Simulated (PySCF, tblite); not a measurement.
Isomers of C5H10FS (doublet state), one GFN2-xTB conformer each. Single-point energies are computed at B3LYP/pcH-1 (PySCF, gas phase, no added dispersion term), electronic only. GFN2-xTB treats the open shell by occupation alone, and not every SCF solution was tested for stability.

```
     SMILES  GFN2-xTB relative energy (kcal/mol)
CC[C](CF)SC                                  0.0
 CCSC[CH]CF                                  8.8
```

Conformers: `[CH3:1][CH2:2][C:3]([CH2:4][F:5])[S:6][CH3:7]` (doublet state) with C1–C2–C3–C4 77°, C2–C3–C4–F5 -92°, C2–C3–S6–C7 153°; `[CH3:1][CH2:2][S:3][CH2:4][CH:5][CH2:6][F:7]` (doublet state) with C1–C2–S3–C4 76°, C2–S3–C4–C5 87°, S3–C4–C5–C6 -88°, C4–C5–C6–F7 -22°.

What does B3LYP/pcH-1 give for the same structures?

| SMILES | B3LYP/pcH-1 E (Eh) | B3LYP/pcH-1 (kcal/mol) | GFN2-xTB (kcal/mol) | point group |
| --- | --- | --- | --- | --- |
| CC[C](CF)SC | -694.56617 | 0.0 | 0.0 | C1 |
| CCSC[CH]CF | -694.55414 | 7.5 | 8.8 | C1 |

Both levels put the same isomer lowest. 

What happens when harmonic zero-point energies from GFN2-xTB frequencies are added?

```json
{"SMILES": "CC[C](CF)SC", "ZPE (kcal/mol)": "86.2", "electronic (kcal/mol)": "0.0", "with ZPE (kcal/mol)": "0.0"}
{"SMILES": "CCSC[CH]CF", "ZPE (kcal/mol)": "85.5", "electronic (kcal/mol)": "7.5", "with ZPE (kcal/mol)": "6.9"}
```

The zero-point energies span 0.7 kcal/mol. The order is unchanged.

As an exercise, what shares would exp(−E/RT) give at 2000 K from these electronic energies alone (no entropy, no degeneracies)?

RT = 3.974 kcal/mol: CC[C](CF)SC 87.0 %, CCSC[CH]CF 13.0 %.

Wall time of the runs with 17 atoms in the input: PySCF (2 runs), 64 s to 2.3 min each. They ran on one thread of Arm Neoverse N1 or Intel Xeon 6975P-C. The times give a sense of scale. The hosts were shared with other jobs.
